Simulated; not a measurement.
Gas-phase electronic energies from the program, PBE0-D4/def2-TZVP geometries. CCSD(T)/CBS adds triple-zeta CCSD(T) − MP2 to the extrapolated MP2 energy (def2 sets, frozen cores). This one scheme is used for every species. Functionals use def2-TZVPP. For Br, Ga outer-core shells are correlated without core-valence functions, which leaves a few kJ/mol of doubt a bond. Scalar relativity is left out up to krypton. Each species was taken in one conformer, which may not be the lowest.

`[CH3][Ga]([SH])[Br]` + NH₃ → `[CH3][Ga]([NH2])[SH]` + HBr  (ligand exchange at a Ga–Br bond)

```
               species  ωB97X-V energy (Eh)
 `[CH3][Ga]([SH])[Br]`          -4937.36880
                   NH₃            -56.56247
`[CH3][Ga]([NH2])[SH]`          -2419.37222
                   HBr          -2574.52140
```

**Question.** Work out ΔE.

**Answer.** ΔE = (-2419.37222) + (-2574.52140) − (-4937.36880) − (-56.56247) = 0.03765 Eh = +98.9 kJ/mol. CCSD(T)/CBS gives +97.1 kJ/mol.

Largest T1 diagnostic among the species: 0.012.

Leaving LDA and LC-ωPBE aside and taking each functional with its dispersion term where it has one, the values, not all of them listed here, spread over 11.8 kJ/mol, from CAM-B3LYP-D4 to BHLYP-D4. LDA lies −10.1 kJ/mol from PBE without D4. From PBE to PBE0 (25 % exact exchange), in def2-TZVPP and without D4, ΔE moves by +3.4 kJ/mol. In def2-TZVPP, CCSD(T) changes the Hartree–Fock value by −14.8 kJ/mol (the triples alone add −0.4 kJ/mol) and MP2 changes it by −11.9 kJ/mol.

Wall times of runs on species here (2 to 10 atoms): LC-wPBE/def2-TZVPP single point (4 runs), 0.55 to 3.2 s each on 2 to 4 threads; PBE0-D4/def2-TZVP vibrational analysis (4 runs), 3.5 s to 1.8 min each on 2 to 4 threads, plus one NVIDIA H100 GPU for one of the runs. They ran on AMD EPYC 7R13 or Intel Xeon Platinum 8375C. The hosts and some GPUs were shared, and the program was a development build.
